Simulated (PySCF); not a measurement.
Molecule: `[GeH3][c]1ccco1`, C4H6GeO.

Geometry:
| atom | x (Å) | y (Å) | z (Å) |
| --- | --- | --- | --- |
| Ge1 | 2.110 | 0.067 | -0.084 |
| C2 | 0.188 | 0.022 | 0.106 |
| C3 | -0.640 | 0.133 | 1.192 |
| C4 | -1.977 | 0.015 | 0.703 |
| C5 | -1.862 | -0.155 | -0.645 |
| O6 | -0.568 | -0.154 | -1.011 |
| H7 | 2.531 | 1.232 | -0.997 |
| H8 | 2.620 | -1.251 | -0.691 |
| H9 | 2.695 | 0.262 | 1.323 |
| H10 | -0.327 | 0.282 | 2.224 |
| H11 | -2.901 | 0.053 | 1.276 |
| H12 | -2.588 | -0.287 | -1.443 |

Geometry PBE0-D3(BJ)/def2-SVP throughout; GIAO in PySCF, gas phase, one conformer, non-relativistic; equivalent atoms averaged; functional PBE0.

For orientation, cc-pVDZ gives these absolute shieldings σ: Ge1 1765.6, C5 52.6, C2 50.9, C3 74.2, C4 86.7, O6 39.5, H10 24.54, H11 24.93, H7/H8/H9 26.84 ppm.

A run gave: Ge1 1723.7, C5 55.0, C2 55.3, C3 75.5, C4 88.9, O6 47.4, H10 25.48, H11 25.82, H7/H8/H9 27.33 ppm (absolute shieldings σ).

**Question.** Which basis set was used in that run?
A. 6-31G
B. 6-31G*
C. def2-TZVP
D. def2-SVP
E. STO-3G

**Answer.** B. Ge1 tells them apart best: 6-31G* gives 1723.7, STO-3G gives 2182.2, def2-SVP gives 1703.5, def2-TZVP gives 1613.9, 6-31G gives 1873.9 ppm.

Wall-clock times with 12 atoms in the input: PBE0/STO-3G NMR shielding, 4.4 s; PBE0/6-31G NMR shielding, 8.4 s; PBE0/6-31G* NMR shielding, 12 s; PBE0/def2-SVP NMR shielding, 12 s; PBE0/cc-pVDZ NMR shielding, 14 s; PBE0/def2-TZVP NMR shielding, 32 s. They ran on one thread (processor not recorded). Each time covers all that its run computed.
